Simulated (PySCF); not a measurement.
# How methods differ on the ionisation energy of Th⁸²⁺

Th⁸²⁺ [He] 2s2 2p4 [2p1/2^2 2p3/2^2, M_J = 2] → Th⁸³⁺ [He] 2s2 2p3 [2p1/2^2 2p3/2^1, M_J = 3/2], as a difference of total energies. Calculation: PySCF 2.14, in an uncontracted even-tempered set (16 s from 78 bohr⁻², ratio 2.4; 13 p from 100 bohr⁻², ratio 2.4; 5 d from 340 bohr⁻², ratio 2.6; 4 f from 510 bohr⁻², ratio 2.6); the two-component X2C-1e Hamiltonian. Correlated levels: nothing frozen; the 20 highest virtual spinors dropped. "Screened" scales the spin-orbit matrix elements by Boettger's factors to mimic the two-electron term; Breit and QED terms are absent.

```json
{"method": "GHF (spin-free)", "ionisation energy (eV)": "25866.9"}
{"method": "GMP2 (spin-free)", "ionisation energy (eV)": "25868.8"}
{"method": "GHF (screened spin-orbit)", "ionisation energy (eV)": "24962.8"}
{"method": "GMP2 (screened spin-orbit)", "ionisation energy (eV)": "24963.5"}
```

For this ion Breit and QED terms and the two-electron picture change, all absent here, outweigh the correlation shift from GHF to GMP2.

The spin-free rows relax to the high-spin LS determinant and lack the spin-orbit shift.

The labels give the starting determinants; with spin-orbit coupling the two ends relaxed to ⟨J²⟩ = 6.00, ⟨L²⟩ = 3.35, ⟨S²⟩ = 1.39 and ⟨J²⟩ = 3.75, ⟨L²⟩ = 2.66, ⟨S²⟩ = 1.45.

For comparison: 24940 ± 170 eV (theoretical estimate listed by NIST; NIST Atomic Spectra Database, ionization energies).
